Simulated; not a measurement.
Spin states of [AlCl]+, started from a rough parent molecule geometry. Each multiplicity (2, 4) was relaxed separately, from its own PBE0/def2-TZVP geometry; that of the doublet:

```xyz
2

Al    -0.6232    -0.5407    -0.5857
Cl     0.6232     0.5407     0.5857
```

Charge 1. Energies are electronic, without zero-point terms. Only these multiplicities were tried. The multiplicity alone is fixed; the spatial state is the one that the search reached.

Problem. Which multiplicity is lowest with frozen-core CCSD(T)/def2-TZVP (unrestricted), and by how much?

Solution. Doublet < quartet. The doublet lies lowest; the quartet follows 119.3 kcal/mol above it.

```csv
state,ΔE (kcal/mol),<S²> of the reference,point group,bonding,Hessian
doublet,0.0,0.75,C∞v,same bonds,minimum
quartet,119.3,3.76,C∞v,same bonds,minimum
```

- doublet: Bonds (Å): Al1–Cl2 2.031.
- quartet: Bond lengths (Å): Al1–Cl2 2.414.
